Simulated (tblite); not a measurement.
Species: C₄H₉FGe.
Atom-mapped SMILES: `[CH3:1][C@@H:2]1[GeH2:3][CH2:4][C@@H:5]1[F:6]` (hydrogens: H7, H8, H9 on C1; H10 on C2; H11, H12 on Ge3; H13, H14 on C4; H15 on C5)

Cartesian coordinates in Å at the GFN2-xTB level; atoms count from 1:
```xyz
15
C4H9FGe angstrom
C      1.9474    0.2961   -0.0497
C      0.5166    0.0804   -0.4970
Ge    -1.0324    1.2525    0.0103
C     -1.6875   -0.6289    0.0087
C     -0.2340   -1.0610    0.1994
F      0.0325   -0.9748    1.5588
H      2.5576   -0.5756   -0.2868
H      2.3734    1.1632   -0.5504
H      1.9868    0.4607    1.0246
H      0.4822   -0.1070   -1.5734
H     -0.9569    1.8885    1.3690
H     -1.6168    2.2546   -0.9628
H     -2.0600   -0.9498   -0.9613
H     -2.3439   -1.0094    0.7859
H      0.0305   -2.0815   -0.0973
```

All values are computed: GFN2-xTB (tblite) harmonic vibrations without scaling, gas phase. The method is semi-empirical: single wavenumbers can be off by several per cent or more. Modes of hydrogen on germanium can be 10 to 20 % off. One conformer, not necessarily the lowest.

Harmonic wavenumbers (cm⁻¹): 96.8, 192.7, 206.4, 228.9, 361.1, 391.2, 434.3, 480.5, 499.2, 552.7, 609.8, 713.4, 758.4, 801.6, 887.7, 933.4, 987.6, 1000.2, 1042.4, 1117.0, 1136.1, 1155.3, 1182.0, 1227.1, 1287.2, 1295.7, 1410.7, 1430.9, 1490.5, 1495.9, 1881.6, 2004.6, 2917.3, 2932.6, 3000.6, 3002.8, 3020.4, 3024.1, 3036.0.

A = 3249, B = 2073, C = 1563 MHz; mass 149.990 u (most abundant isotopes); point group C1, symmetry number 1.

Problem. What is the zero-point energy?

Solution. Half the sum of the wavenumbers: 25113 cm⁻¹ = 71.80 kcal/mol.

Problem. Give the ideal-gas entropy at 298.15 K and 1 bar in the rigid-rotor, harmonic-oscillator model (classical rotation).

Solution. Translation 40.95, rotation 27.81, vibration 16.62: S = 85.4 cal/(mol K).

Problem. And Cp and H(298.15 K) − H(0)?

Solution. Cp = 30.60 cal/(mol K), of which vibrations give 22.65 (their classical limit is 39 R = 77.5); H(298.15 K) − H(0) = 5.36 kcal/mol without the zero-point energy, 2.99 from vibrations.

Problem. What must be added to the electronic energy to get the Gibbs energy at 298.15 K and 1 bar?

Solution. ZPE + [H(298.15 K) − H(0)] − T·S = 71.80 + 5.36 − 25.46 = 51.70 kcal/mol.

Problem. How do the functions run with temperature in this model?

Solution. 
```json
{"T (K)": "50", "S (cal/(mol K))": "55.2", "Cp (cal/(mol K))": "9.6", "H − H(0) (kcal/mol)": "0.42", "G − H(0) (kcal/mol)": "-2.34", "ln q(vib)": "0.07"}
{"T (K)": "100", "S (cal/(mol K))": "63.0", "Cp (cal/(mol K))": "13.5", "H − H(0) (kcal/mol)": "1.00", "G − H(0) (kcal/mol)": "-5.30", "ln q(vib)": "0.45"}
{"T (K)": "373.15", "S (cal/(mol K))": "92.9", "Cp (cal/(mol K))": "36.7", "H − H(0) (kcal/mol)": "7.89", "G − H(0) (kcal/mol)": "-26.79", "ln q(vib)": "4.62"}
{"T (K)": "500", "S (cal/(mol K))": "104.9", "Cp (cal/(mol K))": "45.5", "H − H(0) (kcal/mol)": "13.13", "G − H(0) (kcal/mol)": "-39.35", "ln q(vib)": "6.93"}
{"T (K)": "750", "S (cal/(mol K))": "125.9", "Cp (cal/(mol K))": "57.6", "H − H(0) (kcal/mol)": "26.13", "G − H(0) (kcal/mol)": "-68.27", "ln q(vib)": "11.51"}
{"T (K)": "1000", "S (cal/(mol K))": "143.6", "Cp (cal/(mol K))": "65.3", "H − H(0) (kcal/mol)": "41.56", "G − H(0) (kcal/mol)": "-102.02", "ln q(vib)": "15.89"}
```

q(vib) and H(0) count from the zero-point level.

Problem. Blend soft modes into free rotors: weight 1/[1 + (100 cm⁻¹/ν̃)⁴] for the oscillator and the rest for a rotor with moment μB/(μ + B), μ = h/(8π²ν), B = 10⁻⁴⁴ kg m². What vibrational entropy results?

Solution. 16.30 cal/(mol K) in place of 16.62, which changes −T·S at 298.15 K by +0.09 kcal/mol.

Hindered rotation and anharmonicity are outside this model. Other conformers, if any are populated, would add a mixing term that is left out. The structure is chiral; the term R ln 2 for an equal mix with its mirror image is left out.

Run time: the GFN2-xTB harmonic vibrations run behind this (15 atoms in its input) took 0.31 s on one thread of Arm Neoverse V2. The host was shared, so the time is rough.
